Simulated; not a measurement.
`B[CH](O)[GeH3]`. The species carries charge 0 and has multiplicity 1.

```xyz
11

B     0.8301   -0.2168    1.1493
C     0.3677   -0.8404   -0.1296
O     1.1872   -0.8754   -1.2419
Ge   -0.9109    0.8666   -0.1616
H     1.8160    0.4565    1.1907
H     0.1244   -0.3503    2.1103
H    -0.4006   -1.6194   -0.1116
H     0.6806   -1.1423   -2.0134
H    -0.9914    1.0761   -1.6828
H    -2.2861    0.4799    0.3996
H    -0.4169    2.1655    0.4910
```

List the harmonic frequencies (cm⁻¹, unscaled) at PBE0-D4/def2-TZVP. (An estimate is asked.)

The program gave: 92, 147, 247, 347, 388, 390, 465, 572, 618, 796, 809, 868, 878, 928, 962, 1022, 1169, 1242, 1267, 1464, 2145, 2162, 2171, 2573, 2665, 3079, 3852.

Is this a minimum?

Yes, all 27 modes are real.

Give the ideal-gas thermochemistry at 298.15 K and 1 bar (rigid rotor, harmonic oscillator; point group C1, symmetry number 1).

Zero-point energy 199.3 kJ/mol; H(298) − E = 219.5 kJ/mol; entropy 336.5 J/(mol·K), of which translation 168.4, rotation 109.0, vibration 59.1; G(298) − E = 119.2 kJ/mol. Modes under 100 cm⁻¹ are hindered rotations or soft bends, so the harmonic entropy is rough.

Rotational constants (cm⁻¹)?

0.2793, 0.1007, 0.0818.

Wall times of runs on this molecule (11 atoms): PBE0-D4/def2-TZVP relaxation, 32 s; PBE0-D4/def2-TZVP vibrational analysis, 2.5 min. They ran on 4 threads of Intel Xeon 6975P-C (where recorded). Some hosts were shared with other jobs. The program was a development build.
